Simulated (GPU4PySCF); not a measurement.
Si(Ph)(OMe)3 (C9H14O3Si), SMILES CO[Si](OC)(OC)c1ccccc1. Atoms are numbered in the order given.

```xyz
27

C     -0.9406     1.2765     2.5063
O     -1.3806     1.3911     1.1634
Si    -0.9624     0.2808     0.0383
O     -1.5564    -1.2050     0.4005
C     -2.9455    -1.4287     0.5837
O     -1.6207     0.8814    -1.3322
C     -1.4316     0.2403    -2.5824
C      0.8727     0.0639    -0.0947
C      1.4972    -1.1694     0.1020
C      2.8774    -1.2937    -0.0054
C      3.6528    -0.1824    -0.3118
C      3.0476     1.0535    -0.5109
C      1.6686     1.1722    -0.4024
H      0.1531     1.2896     2.5661
H     -1.3355     2.1262     3.0655
H     -1.3045     0.3508     2.9661
H     -3.3360    -0.8241     1.4088
H     -3.0935    -2.4846     0.8161
H     -3.5068    -1.1817    -0.3234
H     -1.8558    -0.7700    -2.5784
H     -1.9383     0.8320    -3.3464
H     -0.3680     0.1714    -2.8349
H      0.8926    -2.0376     0.3413
H      3.3489    -2.2584     0.1499
H      4.7303    -0.2787    -0.3958
H      3.6514     1.9225    -0.7501
H      1.2024     2.1411    -0.5594
```
Charge 0, spin multiplicity 1.

Geometry optimised at ωB97X-D3(BJ)/def2-TZVP. The isomer is the one that the SMILES or the coordinates give; other isomers of the formula were not compared. Other conformers were not sampled.

Two levels are set side by side: PBE-D3(BJ)/def2-TZVP (GPU4PySCF) and ωB97X-D3(BJ)/def2-TZVP (GPU4PySCF). Each level has its own optimised geometry; the coordinates shown are those of the second. Frequencies come from the Hessian of GPU4PySCF at each geometry. Differences are taken from unrounded values.

| quantity | ωB97X-D3(BJ) |
|---|---|
| mean bond length (Å) | 1.283 |
| bond C1–O2 (Å) | 1.418 |
| bond O2–Si3 (Å) | 1.635 |
| bond Si3–O4 (Å) | 1.641 |
| bond Si3–O6 (Å) | 1.635 |
| bond Si3–C8 (Å) | 1.853 |
| bond O4–C5 (Å) | 1.419 |
| bond O6–C7 (Å) | 1.418 |
| bond C8–C9 (Å) | 1.396 |
| bond C8–C13 (Å) | 1.399 |
| bond C9–C10 (Å) | 1.390 |
| bond C10–C11 (Å) | 1.389 |
| bond C11–C12 (Å) | 1.390 |
| bond C12–C13 (Å) | 1.388 |
| bond C1–H14 (Å) | 1.095 |
| bond C1–H15 (Å) | 1.091 |
| bond C1–H16 (Å) | 1.096 |
| highest harmonic wavenumber (cm⁻¹) | 3220 |
| mean harmonic wavenumber (cm⁻¹) | 1296 |
| zero-point energy (kcal/mol) | 138.95 |

### Question
What does PBE-D3(BJ) give, and how far is it from ωB97X-D3(BJ)? (An estimate is asked for; the answer gives what the named calculation found.)

### Answer

| quantity | PBE-D3(BJ) | PBE-D3(BJ) minus ωB97X-D3(BJ) |
|---|---|---|
| mean bond length (Å) | 1.291 | 0.008 |
| bond C1–O2 (Å) | 1.426 | 0.008 |
| bond O2–Si3 (Å) | 1.650 | 0.015 |
| bond Si3–O4 (Å) | 1.655 | 0.015 |
| bond Si3–O6 (Å) | 1.650 | 0.015 |
| bond Si3–C8 (Å) | 1.862 | 0.009 |
| bond O4–C5 (Å) | 1.427 | 0.008 |
| bond O6–C7 (Å) | 1.426 | 0.008 |
| bond C8–C9 (Å) | 1.406 | 0.009 |
| bond C8–C13 (Å) | 1.407 | 0.009 |
| bond C9–C10 (Å) | 1.396 | 0.006 |
| bond C10–C11 (Å) | 1.397 | 0.008 |
| bond C11–C12 (Å) | 1.397 | 0.007 |
| bond C12–C13 (Å) | 1.396 | 0.007 |
| bond C1–H14 (Å) | 1.103 | 0.008 |
| bond C1–H15 (Å) | 1.098 | 0.007 |
| bond C1–H16 (Å) | 1.103 | 0.007 |
| highest harmonic wavenumber (cm⁻¹) | 3123 | -97 |
| mean harmonic wavenumber (cm⁻¹) | 1244 | -52 |
| zero-point energy (kcal/mol) | 133.40 | -5.55 |

GGA bonds tend to be longer and softer than those of functionals with exact exchange. Differences between two approximate levels are no errors against the true value.
